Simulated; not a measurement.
Species: Er2+. Configuration: [Xe] 4f12. Calculated with a radial shooting solver on a logarithmic mesh with Libxc functionals: scalar-relativistic Kohn-Sham, PBE, spin-polarised, spherical densities, finite nucleus; open shells are filled with parallel spins first (spin-orbit coupling, left out, can overturn this in heavy ions); Fermi nuclear charge, rms radius 5.2516 fm.

Normalised radial functions P(r) = r R(r), r in bohr:

| r | 4d down | 5s down | 5p down |
|---|---|---|---|
| 0.00296 | 0.0002 | 0.1076 | 0.0071 |
| 0.003916 | 0.0005 | 0.1269 | 0.0114 |
| 0.005181 | 0.0011 | 0.1455 | 0.0181 |
| 0.006855 | 0.0022 | 0.1599 | 0.0285 |
| 0.009071 | 0.0048 | 0.1652 | 0.0441 |
| 0.012 | 0.0100 | 0.1541 | 0.0668 |
| 0.01588 | 0.0207 | 0.1185 | 0.0980 |
| 0.02101 | 0.0418 | 0.0514 | 0.1372 |
| 0.0278 | 0.0816 | -0.0466 | 0.1796 |
| 0.03649 | 0.1500 | -0.1560 | 0.2120 |
| 0.04828 | 0.2649 | -0.2444 | 0.2144 |
| 0.06388 | 0.4327 | -0.2486 | 0.1573 |
| 0.08452 | 0.6357 | -0.1178 | 0.0234 |
| 0.1118 | 0.8043 | 0.1284 | -0.1611 |
| 0.148 | 0.8072 | 0.3475 | -0.3008 |
| 0.1958 | 0.4994 | 0.3230 | -0.2612 |
| 0.2591 | -0.1461 | -0.0295 | 0.0105 |
| 0.3428 | -0.9113 | -0.4582 | 0.3554 |
| 0.4499 | -1.3977 | -0.5155 | 0.4614 |
| 0.5953 | -1.3821 | -0.0293 | 0.1568 |
| 0.7876 | -0.9633 | 0.6599 | -0.3981 |
| 1.042 | -0.4810 | 1.0381 | -0.8386 |
| 1.379 | -0.1674 | 0.9282 | -0.9290 |
| 1.824 | -0.0379 | 0.5511 | -0.7063 |
| 2.414 | -0.0050 | 0.2180 | -0.3830 |
| 3.194 | -0.0003 | 0.0544 | -0.1443 |
| 4.226 | 0.0000 | 0.0076 | -0.0345 |

4d down: eigenvalue -178.70 eV, 1 radial node at r = 0.245 bohr, <r> = 0.584 bohr, 90 % of the charge inside 0.879 bohr. 5s down: eigenvalue -65.861 eV, 4 radial nodes at r = 0.0246, 0.0976, 0.254, 0.602 bohr, <r> = 1.26 bohr, 90 % of the charge inside 1.82 bohr. 5p down: eigenvalue -40.459 eV, 3 radial nodes at r = 0.0878, 0.257, 0.648 bohr, <r> = 1.49 bohr, 90 % of the charge inside 2.20 bohr.

Cost: the run behind this took 0.26 s of wall time on one thread (processor not recorded).
